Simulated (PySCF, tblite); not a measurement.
Isomers of C6H8N (doublet state). Method: GFN2-xTB as coded in tblite; computed harmonic values from a numerical Hessian at the method's own geometry, unscaled. This tight-binding method is rough: wavenumbers can miss measured ones by several per cent, in bad cases by 10 to 20. One conformer each. Open shells enter through the occupations alone, without spin polarisation, and single modes of such species can be off by tens of per cent.

Electronic energies: B3LYP/pcH-1 single points on the GFN2-xTB geometries (PySCF, gas phase).

```
                   SMILES  electronic energy, lowest = 0 (kJ/mol)
    [CH2][C@H](N)C=C1C=C1                                   264.5
     [H]/N=C(\C)CC#C[CH2]                                    52.4
[H]/N=C1/[CH]C(=C)[C@H]1C                                     0.0
         C=C/N=C1\[CH]CC1                                    28.0
```

How do GFN2-xTB zero-point energies change the relative energies?

```tsv
SMILES	ZPE (kJ/mol)	of it from modes above 1550 cm⁻¹	electronic (kJ/mol)	with ZPE, lowest = 0 (kJ/mol)	lowest mode (cm⁻¹)	rings
[H]/N=C1/[CH]C(=C)[C@H]1C	315.9	167.5	0.0	0.0	96	1
C=C/N=C1\[CH]CC1	314.1	154.6	28.0	26.2	52	1
[H]/N=C(\C)CC#C[CH2]	308.4	170.3	52.4	44.9	43	0
[CH2][C@H](N)C=C1C=C1	306.5	183.1	264.5	255.1	52	1
```

The zero-point energies span 9.4 kJ/mol, from `[CH2][C@H](N)C=C1C=C1` to `[H]/N=C1/[CH]C(=C)[C@H]1C`. The order is unchanged.

And how do the electronic energies of GFN2-xTB itself compare?

`[H]/N=C1/[CH]C(=C)[C@H]1C` 6.9; `C=C/N=C1\[CH]CC1` 0.0; `[H]/N=C(\C)CC#C[CH2]` 88.1; `[CH2][C@H](N)C=C1C=C1` 298.9 kJ/mol, lowest = 0. Against the energies above, taken from the same isomer `[H]/N=C1/[CH]C(=C)[C@H]1C`, the largest difference is 34.9 kJ/mol.

What do entropy and thermal enthalpy add at 298.15 K and 1 bar (rigid rotor, harmonic oscillator, one conformer each)?

```tsv
SMILES	point group	symmetry number	S (J/(mol K))	H − H(0) (kJ/mol)	ZPE + H − H(0) − TS (kJ/mol)
[H]/N=C1/[CH]C(=C)[C@H]1C	C1	1	353.6	21.94	232.4
C=C/N=C1\[CH]CC1	C1	1	359.9	21.84	228.6
[H]/N=C(\C)CC#C[CH2]	C1	1	399.2	26.55	215.9
[CH2][C@H](N)C=C1C=C1	C1	1	376.9	24.92	219.1
```

S holds R ln(2S + 1) for the spin.

Wall time of the runs with 15 atoms in the input: PySCF (4 runs), 49 to 59 s each. They ran on one thread of Arm Neoverse V1. Each time covers all that its run computed. The hosts were shared with other jobs.
